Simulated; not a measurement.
Reactions of BrGaH₅NSi, SMILES `[GaH2][NH][SiH2]Br`.

Program: an electronic-structure code. Geometries: PBE0-D4/def2-TZVP. ΔE: electronic, gas phase. CBS: MP2 limit from def2 TZ/QZ plus the TZ coupled-cluster correction, frozen cores. This one scheme is used for every species, atoms too. For atomizations the MP2-based limit and the directly extrapolated one differ by several kJ/mol either way, and by 10 to 25 for some Ge, Se and Sn compounds, so smaller differences from it don't rank the levels. Open shells (•) are unrestricted, without spin–orbit coupling. Spin–orbit coupling would lower the free atoms: a little for Si; clearly for Br, Ga. For Br, Ga, Ge, Se outer-core shells are correlated without core-valence functions, so the limit isn't a true one: a few kJ/mol of doubt a bond, and 10 to 20 or more in all where bonds break to atoms. Scalar relativity is left out up to krypton. Each species was taken in one conformer, which may not be the lowest.

**Question.** Order these by ΔE at CCSD(T)/CBS, lowest first. (An estimate is asked.)
A. `[GaH2][NH][SiH2]Br` + `BO` → `BO[SiH2]Br` + `[NH2][GaH2]`
B. `[GaH2][NH][SiH2]Br` + `[SiH3][GeH3]` → `[GaH2][NH][SiH2][SiH2][GeH3]` + HBr
C. `[GaH2][NH][SiH2]Br` + CH₃OH → `CO[SiH2]Br` + `[NH2][GaH2]`
D. `[GaH2][NH][SiH2]Br` + H₂Se → `[SeH][SiH2]Br` + `[NH2][GaH2]`
E. `[GaH2][NH][SiH2]Br` + SiH₄ → `[SiH3][SiH2]Br` + `[NH2][GaH2]`
F. `[GaH2][NH][SiH2]Br` → Br• + Ga• + 5 H• + N• + Si•
G. `[GaH2][NH][SiH2]Br` → `[NH2][GaH2]` + `[SiH]Br`

**Answer.** C (-31.4 kJ/mol), A (-16.5 kJ/mol), D (+8.8 kJ/mol), E (+72.4 kJ/mol), B (+102.9 kJ/mol), G (+265.0 kJ/mol), F (+2635.5 kJ/mol).

Largest T1 diagnostic: 0.014, for `[NH2][GaH2]`.

Wall times of runs on species here (2 to 15 atoms): PBE0-D4/def2-TZVP relaxation (14 runs), 2 s to 1.9 min each on 2 to 4 threads, plus one NVIDIA H100 GPU for one of the runs; PBE0-D4/def2-TZVP vibrational analysis (14 runs), 3.5 s to 3.1 min each on 2 to 4 threads, plus one NVIDIA H100 GPU for one of the runs. They ran on various AMD EPYC, Arm Neoverse and Intel Xeon processors (where recorded). Some hosts and some GPUs were shared, so the times are rough. The program was a development build.
